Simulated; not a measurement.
Molecular dynamics of MgB16N16

Input:

```yaml
accuracy: low
crystal:
  lattice:
    - [10.04, 0.0, 0.0]
    - [-5.02, 8.694895, 0.0]
    - [0.0, 0.0, 12.0]
  atoms:
    - { symbol: B, position: [8.63e-06, 1.178e-05, 0.07853801] }
    - { symbol: "N", position: [0.166669, 0.08334187, 0.07867846] }
    - { symbol: B, position: [2.733e-05, 0.24997827, 0.07868944] }
    - { symbol: "N", position: [0.16666736, 0.33333848, 0.07868956] }
    - { symbol: B, position: [3.521e-05, 0.50002475, 0.07861347] }
    - { symbol: "N", position: [0.16667089, 0.5833428, 0.07869083] }
    - { symbol: B, position: [2.746e-05, 0.75006412, 0.07868913] }
    - { symbol: "N", position: [0.16666733, 0.8333436, 0.07868834] }
    - { symbol: B, position: [0.25000395, 1.687e-05, 0.07870755] }
    - { symbol: "N", position: [0.41666815, 0.08334316, 0.07875409] }
    - { symbol: B, position: [0.2500039, 0.25000191, 0.07870901] }
    - { symbol: "N", position: [0.41666815, 0.33333973, 0.07875422] }
    - { symbol: B, position: [0.25001264, 0.50000168, 0.07869171] }
    - { symbol: "N", position: [0.41666594, 0.58333806, 0.07873338] }
    - { symbol: B, position: [0.25001262, 0.75002565, 0.0786853] }
    - { symbol: "N", position: [0.41666593, 0.83334261, 0.07873332] }
    - { symbol: B, position: [0.49999369, 4.38e-06, 0.07866727] }
    - { symbol: "N", position: [0.66666733, 0.0833406, 0.07871953] }
    - { symbol: B, position: [0.49996666, 0.24999072, 0.07885982] }
    - { symbol: "N", position: [0.66666972, 0.33334224, 0.07874317] }
    - { symbol: B, position: [0.49999357, 0.50000405, 0.07866465] }
    - { symbol: "N", position: [0.66666732, 0.58334146, 0.07871838] }
    - { symbol: B, position: [0.50000086, 0.75000783, 0.07882901] }
    - { symbol: "N", position: [0.66667032, 0.83334252, 0.07868118] }
    - { symbol: B, position: [0.75000242, 3.36e-06, 0.07859064] }
    - { symbol: "N", position: [0.91667058, 0.08334143, 0.07864361] }
    - { symbol: B, position: [0.74996933, 0.24997377, 0.07864886] }
    - { symbol: "N", position: [0.91667046, 0.33333388, 0.07851198] }
    - { symbol: B, position: [0.749969, 0.50001017, 0.07864815] }
    - { symbol: "N", position: [0.91667046, 0.58335138, 0.07850836] }
    - { symbol: B, position: [0.75000241, 0.75001392, 0.07858648] }
    - { symbol: "N", position: [0.91667058, 0.83334388, 0.07864265] }
    - { symbol: Mg, position: [0.89215051, 0.44654767, 0.40645604] }
basis:
  ecutwfc: 420.0
kpoints:
  mp_grid: { grid: [1, 1, 1] }
hamiltonian:
  xc: pbe
scf:
  occupations: { method: fermi_dirac, width: 0.02 }
  lower_state_search: "off"
md:
  timestep: 1
  n_steps: 70
  ensemble: nvt_langevin
  temperature: 700.0
  initial_velocities: maxwell_boltzmann
  seed: 837378
  friction: 0.005
```

Command:

```bash
$ dft run input.yaml --threads 1 --pin off --max-ram 3072MiB --backend cpu --events-out ev --progress --plain --runs-dir out
```

It starts from a relaxed structure.

Output, in part (one step line in 3):

```
md step     0: t =     0.00 fs  T =   678.8 K  F+E_penalty+E_count = -10600.90490929 eV  E_kin = 2.895424 eV  (8 SCF iters)
md step     3: t =     3.00 fs  T =   516.8 K  F+E_penalty+E_count = -10600.13555084 eV  E_kin = 2.204416 eV  (7 SCF iters)
md step     6: t =     6.00 fs  T =   264.1 K  F+E_penalty+E_count = -10598.99517211 eV  E_kin = 1.126507 eV  (5 SCF iters)
md step     9: t =     9.00 fs  T =   258.7 K  F+E_penalty+E_count = -10598.92421466 eV  E_kin = 1.103686 eV  (5 SCF iters)
md step    12: t =    12.00 fs  T =   373.5 K  F+E_penalty+E_count = -10599.43450395 eV  E_kin = 1.593009 eV  (5 SCF iters)
md step    15: t =    15.00 fs  T =   389.4 K  F+E_penalty+E_count = -10599.42227712 eV  E_kin = 1.661102 eV  (5 SCF iters)
md step    18: t =    18.00 fs  T =   281.4 K  F+E_penalty+E_count = -10598.91091658 eV  E_kin = 1.200501 eV  (5 SCF iters)
md step    21: t =    21.00 fs  T =   327.5 K  F+E_penalty+E_count = -10599.13277923 eV  E_kin = 1.397058 eV  (5 SCF iters)
md step    24: t =    24.00 fs  T =   504.8 K  F+E_penalty+E_count = -10599.91028122 eV  E_kin = 2.153319 eV  (5 SCF iters)
md step    27: t =    27.00 fs  T =   506.6 K  F+E_penalty+E_count = -10599.92108272 eV  E_kin = 2.161070 eV  (5 SCF iters)
md step    30: t =    30.00 fs  T =   328.7 K  F+E_penalty+E_count = -10599.16655684 eV  E_kin = 1.402277 eV  (7 SCF iters)
md step    33: t =    33.00 fs  T =   261.6 K  F+E_penalty+E_count = -10598.80252404 eV  E_kin = 1.116019 eV  (5 SCF iters)
md step    36: t =    36.00 fs  T =   360.7 K  F+E_penalty+E_count = -10599.14873371 eV  E_kin = 1.538390 eV  (5 SCF iters)
md step    39: t =    39.00 fs  T =   419.0 K  F+E_penalty+E_count = -10599.38810726 eV  E_kin = 1.787114 eV  (5 SCF iters)
md step    42: t =    42.00 fs  T =   344.2 K  F+E_penalty+E_count = -10599.16789772 eV  E_kin = 1.468082 eV  (5 SCF iters)
md step    45: t =    45.00 fs  T =   337.8 K  F+E_penalty+E_count = -10599.07582157 eV  E_kin = 1.441096 eV  (5 SCF iters)
md step    48: t =    48.00 fs  T =   470.7 K  F+E_penalty+E_count = -10599.49323276 eV  E_kin = 2.007984 eV  (5 SCF iters)
md step    51: t =    51.00 fs  T =   523.5 K  F+E_penalty+E_count = -10599.83852962 eV  E_kin = 2.232887 eV  (5 SCF iters)
md step    54: t =    54.00 fs  T =   456.4 K  F+E_penalty+E_count = -10599.56447605 eV  E_kin = 1.946734 eV  (5 SCF iters)
md step    57: t =    57.00 fs  T =   376.0 K  F+E_penalty+E_count = -10599.24913870 eV  E_kin = 1.603874 eV  (5 SCF iters)
md step    60: t =    60.00 fs  T =   359.1 K  F+E_penalty+E_count = -10599.18726582 eV  E_kin = 1.531946 eV  (7 SCF iters)
md step    63: t =    63.00 fs  T =   394.9 K  F+E_penalty+E_count = -10599.25827559 eV  E_kin = 1.684522 eV  (5 SCF iters)
md step    66: t =    66.00 fs  T =   428.1 K  F+E_penalty+E_count = -10599.25794902 eV  E_kin = 1.825915 eV  (5 SCF iters)
md step    69: t =    69.00 fs  T =   387.2 K  F+E_penalty+E_count = -10599.06726187 eV  E_kin = 1.651704 eV  (5 SCF iters)
md step    70: t =    70.00 fs  T =   375.9 K  F+E_penalty+E_count = -10599.02352210 eV  E_kin = 1.603298 eV  (7 SCF iters)
```

All steps were run. The mean temperature of the second half is 42 % below the set value. A run of 0.07 ps of so small a system gives no equilibrium averages. Limits of this set-up: coarse k mesh, slab without dipole correction, low accuracy level.

Mean squared displacements from the first frame to the last, about the centre of mass: B 0.01 Å², N 0.01 Å², Mg 0.23 Å².

Last frame:

```xyz
33
Lattice="10.0400 0.0000 0.0000 -5.0200 8.6949 0.0000 0.0000 0.0000 12.0000" Properties=species:S:1:pos:R:3
B 0.040 -0.004 0.883
N 1.282 0.697 0.931
B -1.264 2.186 0.925
N 0.030 2.918 0.967
B -2.526 4.450 1.123
N -1.230 5.131 1.064
B -3.683 6.578 0.843
N -2.464 7.293 0.826
B 2.565 0.042 0.914
N 3.817 0.754 0.897
B 1.269 2.167 1.030
N 2.550 2.865 0.947
B -0.011 4.319 1.070
N 1.332 5.028 0.947
B -1.191 6.523 0.829
N 0.033 7.253 0.872
B 5.039 0.006 0.822
N 6.239 0.728 0.854
B 3.819 2.210 0.975
N 5.067 2.945 0.844
B 2.621 4.254 0.895
N 3.803 5.084 0.953
B 1.318 6.459 0.866
N 2.540 7.253 0.853
B 7.477 -0.057 0.951
N 8.782 0.758 0.967
B 6.310 2.145 0.950
N 7.539 2.948 1.008
B 5.081 4.353 0.858
N 6.315 5.084 0.828
B 3.833 6.498 0.915
N 5.135 7.271 0.874
Mg 6.592 3.740 5.308
```

Run time: 6.4 min on 1 thread of Arm Neoverse V2, on a shared host, peak memory 0.81 GiB.
